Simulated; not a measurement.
Born–Oppenheimer molecular dynamics of AlFH8N2 (12 atoms, charge 0, multiplicity 1). It starts from a rough guess of a transition structure, not a stationary point.

The calculation used an electronic-structure code, UKS PBE-D4/STO-3G.

```yaml
ensemble: NVE (velocity Verlet)
time_step: 0.5 fs
steps_asked: 150
starting_velocities_drawn_for: 100 K
seed: 882598
```

Frames 0.5 fs apart, positions in Å, forces in eV/Å.

Velocities at 55 fs (Å/ps):

```
Al 7.02 -0.38 -3.01
F -9.18 -0.24 4.29
H 7.67 -3.81 8.11
H 7.39 16.22 2.84
H -20.24 -3.83 1.69
N 5.49 1.27 -2.79
H -0.93 -11.37 45.34
N -0.88 -0.18 5.76
H -11.33 23.96 -11.48
H -11.93 -17.53 -38.53
H -20.12 17.32 -22.87
H -29.43 -21.44 -26.60
```

```xyz
12
Properties=species:S:1:pos:R:3:forces:R:3 time_fs=55 energy_less_start_eV=-0.589 T=551
Al -1.502 0.191 -0.688 2.48 -0.22 0.29
F 0.064 0.331 -1.972 -1.96 -0.55 3.68
H -2.385 -0.977 -1.117 0.32 0.20 -0.01
H -1.992 1.629 -0.503 0.20 -0.37 -0.05
H 0.530 -0.197 0.815 -0.11 0.05 0.23
N -0.675 -0.384 1.261 1.18 0.88 -3.29
H 0.917 0.215 -1.062 0.70 0.02 0.06
N 1.613 0.082 0.030 -1.58 -0.16 -0.21
H -0.692 -1.378 1.601 -0.34 -0.37 -0.16
H -0.759 0.171 2.148 -0.38 0.44 0.00
H 2.374 -0.656 0.056 -0.29 -0.09 -0.37
H 2.132 0.955 0.327 -0.22 0.17 -0.17
12
Properties=species:S:1:pos:R:3:forces:R:3 time_fs=55.5 energy_less_start_eV=-0.608 T=566
Al -1.498 0.191 -0.689 2.44 -0.05 0.23
F 0.060 0.331 -1.970 -1.92 -0.58 3.78
H -2.381 -0.979 -1.113 0.29 0.19 -0.01
H -1.988 1.637 -0.502 0.23 -0.51 -0.05
H 0.519 -0.199 0.816 -0.07 0.04 0.29
N -0.672 -0.384 1.260 1.18 0.85 -4.12
H 0.917 0.209 -1.039 0.67 0.06 -0.11
N 1.613 0.082 0.033 -2.38 -0.53 -0.44
H -0.698 -1.366 1.595 -0.34 -0.87 -0.04
H -0.766 0.163 2.129 -0.43 0.95 0.74
H 2.364 -0.648 0.044 0.10 -0.47 -0.35
H 2.117 0.945 0.314 0.22 0.91 0.08
12
Properties=species:S:1:pos:R:3:forces:R:3 time_fs=56 energy_less_start_eV=-0.598 T=559
Al -1.494 0.191 -0.691 2.42 0.10 0.16
F 0.055 0.330 -1.967 -1.88 -0.60 3.86
H -2.376 -0.980 -1.109 0.26 0.18 0.00
H -1.984 1.643 -0.500 0.25 -0.63 -0.05
H 0.509 -0.200 0.818 -0.02 0.03 0.34
N -0.669 -0.383 1.257 1.18 0.79 -4.83
H 0.919 0.204 -1.016 0.62 0.09 -0.28
N 1.612 0.082 0.036 -3.12 -0.90 -0.62
H -0.705 -1.357 1.589 -0.33 -1.29 0.07
H -0.773 0.157 2.112 -0.50 1.41 1.39
H 2.353 -0.640 0.032 0.48 -0.82 -0.34
H 2.103 0.936 0.300 0.65 1.63 0.30
12
Properties=species:S:1:pos:R:3:forces:R:3 time_fs=56.5 energy_less_start_eV=-0.588 T=554
Al -1.490 0.190 -0.692 2.41 0.23 0.09
F 0.050 0.330 -1.963 -1.84 -0.62 3.92
H -2.371 -0.981 -1.105 0.22 0.15 -0.01
H -1.978 1.648 -0.499 0.25 -0.71 -0.05
H 0.498 -0.202 0.821 0.04 0.02 0.39
N -0.666 -0.382 1.254 1.14 0.71 -5.28
H 0.923 0.199 -0.995 0.54 0.13 -0.45
N 1.610 0.082 0.038 -3.69 -1.19 -0.71
H -0.713 -1.350 1.583 -0.33 -1.55 0.14
H -0.782 0.154 2.098 -0.55 1.72 1.84
H 2.344 -0.635 0.018 0.80 -1.10 -0.33
H 2.090 0.932 0.288 0.99 2.19 0.47
12
Properties=species:S:1:pos:R:3:forces:R:3 time_fs=57 energy_less_start_eV=-0.615 T=576
Al -1.486 0.190 -0.694 2.41 0.34 0.01
F 0.044 0.330 -1.959 -1.80 -0.64 3.94
H -2.365 -0.981 -1.101 0.18 0.12 -0.01
H -1.973 1.651 -0.498 0.25 -0.77 -0.05
H 0.488 -0.204 0.824 0.13 0.02 0.42
N -0.663 -0.381 1.250 1.03 0.64 -5.34
H 0.927 0.194 -0.974 0.43 0.16 -0.63
N 1.608 0.081 0.041 -3.94 -1.31 -0.69
H -0.721 -1.348 1.578 -0.32 -1.60 0.15
H -0.792 0.156 2.088 -0.57 1.82 1.97
H 2.337 -0.632 0.004 1.01 -1.24 -0.32
H 2.079 0.932 0.277 1.19 2.46 0.54
12
Properties=species:S:1:pos:R:3:forces:R:3 time_fs=57.5 energy_less_start_eV=-0.696 T=637
Al -1.481 0.190 -0.695 2.41 0.43 -0.07
F 0.038 0.329 -1.955 -1.77 -0.65 3.94
H -2.358 -0.981 -1.097 0.13 0.08 -0.01
H -1.966 1.653 -0.497 0.24 -0.79 -0.03
H 0.478 -0.205 0.829 0.23 0.01 0.44
N -0.659 -0.379 1.245 0.81 0.60 -4.97
H 0.933 0.189 -0.955 0.30 0.20 -0.81
N 1.605 0.080 0.043 -3.82 -1.23 -0.54
H -0.730 -1.349 1.573 -0.29 -1.44 0.11
H -0.803 0.162 2.083 -0.52 1.66 1.74
H 2.333 -0.632 -0.011 1.08 -1.21 -0.31
H 2.071 0.939 0.266 1.19 2.35 0.50
12
Properties=species:S:1:pos:R:3:forces:R:3 time_fs=58 energy_less_start_eV=-0.817 T=729
Al -1.477 0.190 -0.697 2.42 0.48 -0.14
F 0.033 0.329 -1.950 -1.73 -0.66 3.92
H -2.351 -0.981 -1.093 0.08 0.04 -0.02
H -1.960 1.652 -0.497 0.21 -0.78 -0.02
H 0.469 -0.207 0.834 0.37 0.00 0.45
N -0.655 -0.378 1.239 0.47 0.59 -4.24
H 0.940 0.185 -0.937 0.15 0.23 -1.00
N 1.602 0.079 0.046 -3.33 -0.97 -0.30
H -0.740 -1.353 1.568 -0.24 -1.09 0.03
H -0.816 0.172 2.082 -0.42 1.29 1.23
H 2.330 -0.635 -0.027 1.00 -1.02 -0.27
H 2.067 0.952 0.257 1.02 1.88 0.37
12
Properties=species:S:1:pos:R:3:forces:R:3 time_fs=58.5 energy_less_start_eV=-0.944 T=826
Al -1.472 0.190 -0.698 2.42 0.50 -0.20
F 0.026 0.328 -1.945 -1.69 -0.66 3.86
H -2.344 -0.981 -1.089 0.03 0.00 -0.03
H -1.952 1.650 -0.496 0.18 -0.73 0.00
H 0.460 -0.208 0.841 0.54 0.00 0.43
N -0.651 -0.377 1.232 0.01 0.57 -3.29
H 0.947 0.181 -0.922 -0.03 0.26 -1.18
N 1.598 0.078 0.048 -2.56 -0.59 -0.03
H -0.751 -1.361 1.563 -0.17 -0.62 -0.09
H -0.829 0.184 2.084 -0.26 0.79 0.54
H 2.331 -0.641 -0.044 0.79 -0.68 -0.22
H 2.064 0.969 0.249 0.74 1.16 0.20
12
Properties=species:S:1:pos:R:3:forces:R:3 time_fs=59 energy_less_start_eV=-1.043 T=902
Al -1.466 0.190 -0.700 2.42 0.48 -0.25
F 0.020 0.327 -1.939 -1.63 -0.66 3.78
H -2.337 -0.981 -1.085 -0.02 -0.04 -0.04
H -1.944 1.646 -0.495 0.14 -0.66 0.01
H 0.453 -0.210 0.849 0.74 0.00 0.39
N -0.647 -0.375 1.225 -0.52 0.54 -2.29
H 0.953 0.178 -0.910 -0.21 0.29 -1.36
N 1.593 0.077 0.050 -1.65 -0.19 0.23
H -0.761 -1.369 1.558 -0.09 -0.09 -0.22
H -0.843 0.199 2.087 -0.07 0.25 -0.17
H 2.333 -0.648 -0.061 0.49 -0.26 -0.13
H 2.064 0.988 0.241 0.41 0.34 0.03
12
Properties=species:S:1:pos:R:3:forces:R:3 time_fs=59.5 energy_less_start_eV=-1.097 T=944
Al -1.461 0.190 -0.701 2.41 0.43 -0.28
F 0.014 0.326 -1.933 -1.56 -0.65 3.68
H -2.330 -0.981 -1.081 -0.06 -0.08 -0.04
H -1.936 1.640 -0.494 0.08 -0.56 0.04
H 0.447 -0.211 0.857 0.94 0.01 0.33
N -0.644 -0.373 1.218 -1.07 0.48 -1.36
H 0.960 0.176 -0.901 -0.38 0.31 -1.49
N 1.589 0.076 0.052 -0.73 0.17 0.42
H -0.773 -1.378 1.552 0.00 0.41 -0.33
H -0.858 0.215 2.090 0.12 -0.25 -0.81
H 2.336 -0.655 -0.078 0.17 0.18 -0.03
H 2.064 1.009 0.234 0.10 -0.46 -0.12
12
Properties=species:S:1:pos:R:3:forces:R:3 time_fs=60 energy_less_start_eV=-1.112 T=956
Al -1.456 0.190 -0.703 2.38 0.35 -0.29
F 0.007 0.326 -1.926 -1.47 -0.65 3.55
H -2.323 -0.981 -1.078 -0.09 -0.11 -0.05
H -1.928 1.633 -0.494 0.03 -0.43 0.06
H 0.444 -0.213 0.867 1.12 0.02 0.26
N -0.640 -0.372 1.210 -1.60 0.42 -0.57
H 0.965 0.174 -0.896 -0.54 0.33 -1.57
N 1.584 0.074 0.055 0.11 0.44 0.51
H -0.784 -1.386 1.546 0.09 0.85 -0.43
H -0.872 0.230 2.091 0.29 -0.67 -1.33
H 2.340 -0.663 -0.096 -0.14 0.59 0.09
H 2.065 1.028 0.226 -0.17 -1.14 -0.22
12
Properties=species:S:1:pos:R:3:forces:R:3 time_fs=60.5 energy_less_start_eV=-1.109 T=955
Al -1.450 0.190 -0.704 2.33 0.23 -0.27
F 0.000 0.325 -1.919 -1.35 -0.63 3.39
H -2.317 -0.981 -1.074 -0.12 -0.13 -0.06
H -1.920 1.625 -0.493 -0.03 -0.28 0.08
H 0.443 -0.214 0.877 1.26 0.03 0.17
N -0.637 -0.370 1.202 -2.05 0.35 0.03
H 0.969 0.174 -0.895 -0.66 0.33 -1.57
N 1.579 0.073 0.057 0.80 0.64 0.49
H -0.795 -1.392 1.538 0.17 1.18 -0.50
H -0.885 0.243 2.089 0.43 -0.99 -1.70
H 2.344 -0.669 -0.113 -0.41 0.92 0.21
H 2.065 1.044 0.218 -0.36 -1.67 -0.28
```

Of the whole run (75 fs, mean temperature of the second half 771 K): The conserved energy stayed within 0.66 meV per atom of its start (net change -0.26 meV per atom), so the integration is sound. The kinetic energy rose, since the run started high on the potential surface and went downhill. It ends in pieces (AlFH5N + H3N), so much of that is their flight and rotation, not heat. A run of 0.075 ps of so small a system gives no equilibrium averages. The orbitals were unrestricted but ended closed-shell. Limits of this set-up: minimal basis.

Time of the run: 11 min on 1 thread of Arm Neoverse N1, with other jobs on the host, peak memory 0.11 GiB.
